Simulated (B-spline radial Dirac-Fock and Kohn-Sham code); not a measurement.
Binding energies of Ra⁷⁷⁺ at several levels of theory

System: the Ra⁷⁷⁺ ion, configuration [Ne] 3s1.

The density-functional columns are spherical, spin-unpolarised Dirac-Kohn-Sham results without Breit or QED terms: −ε is minus the orbital energy of the initial state and ΔSCF the difference of two total energies. The reference in the last column comes from relaxed Dirac-Fock hole states (ΔSCF) with Breit and QED corrections and a finite nucleus. All numbers are from a radial atomic solver, in eV; a selection of levels is shown. The Kohn-Sham columns are given as differences from the reference. For the 1s level of heavy atoms much of the gap between ΔSCF and the reference is the Breit and QED part, -616.9 eV here; for other levels the error of the functional can be larger.

| level | LDA −ε − DF | LDA ΔSCF − DF | Dirac-Fock |
| --- | --- | --- | --- |
| L2 (2p1/2) | -124.7 | +117.5 | 25826.0 |
| L3 (2p3/2) | -156.4 | +46.5 | 22686.0 |
| M1 (3s) | -53.0 | +20.1 | 10888.0 |

For the outermost level NIST gives 10890 ± 120 eV (theoretical); the differences from it are LDA −ε -55.08, LDA ΔSCF +18.02, Dirac-Fock -2.03 eV.

Values without a named source are computed, but for edge energies of neutral atoms, which are taken from tables.
